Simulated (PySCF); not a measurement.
Ga(H)2(F)(AsH3) (AsFGaH₅), SMILES [AsH3].[GaH2][F] (of its parts, which are bonded in the computed structure), neutral, multiplicity 1. Atoms are numbered in the order given.

```xyz
8

Ga     0.3513    -1.2795     0.0000
H      0.9754    -1.5168     1.4180
H      0.9754    -1.5168    -1.4180
F     -1.4406    -1.2633     0.0000
As     0.0258     1.4423     0.0000
H     -0.8569     1.9250     1.1322
H     -0.8569     1.9250    -1.1322
H      0.9867     2.6202     0.0000
```

The structure is a stationary point at B3LYP-D3(BJ)/def2-SVP. The structure was generated by enumeration; whether it is a known compound was not checked.

Two levels are set side by side: PBE/pcSseg-1 (PySCF) and KT2/pcSseg-1 (PySCF). GIAO shifts against AsH3 (⁷⁵As), CFCl3 (¹⁹F), TMS (¹H) at the same level; non-relativistic, no solvent, atoms listed together averaged. Differences are taken from unrounded values.

```csv
quantity,KT2
"δ(¹H) of H2, H3 (ppm)",5.71
δ(¹⁹F) of F4 (ppm),-214.8
δ(⁷⁵As) of As5 (ppm),114.2
```

**Question.** What does PBE give, and how far is it from KT2? (Estimate from the structure and the level; the computed values follow.)

**Answer.** 
| quantity | PBE | PBE minus KT2 |
|---|---|---|
| δ(¹H) of H2, H3 (ppm) | 5.76 | 0.05 |
| δ(¹⁹F) of F4 (ppm) | -205.8 | 9.0 |
| δ(⁷⁵As) of As5 (ppm) | 120.1 | 5.9 |

Rough cost on one machine, each run with all the roots and properties that it gave: KT2 against PBE within a factor of 2.
